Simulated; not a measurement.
Na (SMILES [Na]), doublet.

The input:
Input:
```yaml
crystal:
  periodic: [false, false, false]
  atoms:
    - {symbol: Na, position_ang: [0.00000000, 0.00000000, 0.00000000]}
basis:
  gaussian:
    orbitals: cc-pVDZ
hamiltonian:
  xc: blyp
magnetization: {spin_polarized: true, initial_magnetization: 1}
accuracy: high
```

Question: What does this run give for the <S^2>, total energy, number of basis functions?

Answer: 
The <S^2> comes out as 0.750 and the total energy is -162.2765 Eh. The number of basis functions is 18.
